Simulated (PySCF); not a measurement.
C3H9FSi, SMILES CC[Si@H](C)F. Heavy atoms are numbered as in [CH3:1][CH2:2][Si@H:3]([CH3:4])[F:5]. Hydrogens are named by the atom that carries them.

Geometry: PBE0-D3(BJ)/def2-SVP. The structure was generated by enumeration; whether it is a known compound was not checked. One conformer was computed; it need not be the lowest.

All values below come from PBE0/def2-TZVP in PySCF.

ESP charges are fitted to the potential on shells at 1.4 to 2.0 van der Waals radii. Atomic charges (e), one atom of each kind:

```tsv
atom	Löwdin	Mulliken	ESP fit	meta-Löwdin	IAO
C1 (CH3)	-0.34	-0.39	-0.29	-0.33	-0.42
C2 (CH2)	-0.41	-0.32	-0.18	?	-0.58
Si3 (SiH)	0.19	0.56	0.77	1.09	1.26
C4 (CH3)	-0.45	-0.52	-0.67	?	-0.77
F5	-0.03	-0.34	-0.36	?	-0.55
H on C1	0.12	0.13	0.09	?	0.15
H on C2	0.15	0.13	0.06	0.13	0.15
H on Si3	-0.04	-0.06	-0.16	-0.13	-0.17
H on C4	0.13	0.14	0.15	0.13	0.16
```

Task: What belongs in the gaps? (An estimate is asked for; the answer gives what the named calculation found.)

Result: 
- C2 (CH2), meta-Löwdin: -0.47
- C4 (CH3), meta-Löwdin: -0.63
- F5, meta-Löwdin: -0.52
- H on C1, meta-Löwdin: 0.12

Task: Give the Mayer and Wiberg (Löwdin basis) orders of the bonds. (The exact figures need the calculation; the answer reports its results.)

Result: 
| bond | Mayer | Wiberg |
|---|---|---|
| C1–C2 | 0.98 | 1.32 |
| C2–Si3 | 0.99 | 1.12 |
| Si3–C4 | 1.01 | 1.22 |
| Si3–F5 | 1.05 | 1.64 |
